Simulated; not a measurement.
Br₂Hg, triplet, geometry from GFN2-xTB (such geometries of metal compounds can be far from the true shape) (a higher spin typed on purpose: for a closed-shell molecule this is an excited state) (core potentials on Hg).

The program was given this input:
Input:
```yaml
crystal:
  periodic: [false, false, false]
  atoms:
    - {symbol: Hg, position_ang: [0.93291155, 0.23510093, 0.18600654]}
    - {symbol: Br, position_ang: [-1.24373165, 1.56232255, -1.63638007]}
    - {symbol: Br, position_ang: [-0.88863761, -2.09969611, 1.21122227]}
basis:
  gaussian:
    orbitals: def2-SVP
hamiltonian:
  xc: pbe
magnetization: {spin_polarized: true, initial_magnetization: 2}
```

Problem. Give the total energy at the level PBE/def2-SVP run with an electronic-structure code.

Solution. -5300.4080 Eh

Problem. Give the <S^2> at the level PBE/def2-SVP.

Solution. 2.002
